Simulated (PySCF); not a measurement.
Electrostatic solvation of a mixed set.

Level: PBE0/pcSseg-1 in PySCF, non-relativistic, each on one gas-phase PBE0-D3(BJ)/def2-SVP geometry that isn't relaxed in the solvent. The solvent is an IEF-PCM continuum (cavity from Bondi-type radii × 1.2). The model holds no explicit solvent molecules, cavitation or dispersion.

**Question.** Order them by E(solvent) − E(gas) in cyclohexane (ε = 2.017), most negative first (kcal/mol).
A. `[CH2:1]1[CH2:2][O:3][CH2:4][O:5][CH2:6]1` with C6–C1–C2–O3 52°, C1–C2–O3–C4 -56°, C2–O3–C4–O5 61°, O3–C4–O5–C6 -60° (1,3-dioxane)
B. `[CH3:1][N+:2]([CH3:3])([CH3:4])[CH2:5][O:6][CH:7]([F:8])[F:9]` (charge +1) with N2–C5–O6–C7 124°, C5–O6–C7–F8 -64°
C. `[F:1][C:2]([F:3])([F:4])[P:5]1[CH2:6][CH2:7][CH2:8]1` with C2–P5–C6–C7 87°, P5–C6–C7–C8 11°, C6–C7–C8–P5 -11°, C2–P5–C8–C7 -87°

**Answer.** B (-28.6), A (-1.9), C (-1.2).

```
            SMILES  charge  ΔE (kcal/mol)  polarisation term (kcal/mol)  HOMO shift (eV)  dipole gas (D)  dipole solvent (D)  atoms
C[N+](C)(C)COC(F)F       1          -28.6                         -28.8            +2.11               –                   –     21
          C1COCOC1       0           -1.9                          -2.0             0.00            2.03                2.26     14
    FC(F)(F)P1CCC1       0           -1.2                          -1.2            +0.07            2.54                2.81     14
```

The ion comes first with 28.6 kcal/mol, the neutral species gain 1.9 at most. The polarisation term is half the interaction of the solute with the induced surface charges. No dipole is given for ions, as it depends on the origin.

Run times: 6 timed runs behind this (PBE0/pcSseg-1 NMR shielding; inputs of 14 to 21 atoms) took 20 to 72 s of wall time each (median 25 s), on one thread of Arm Neoverse V1 or Intel Xeon Platinum 8488C (where recorded). Some hosts were shared with other jobs, which can slow a run.
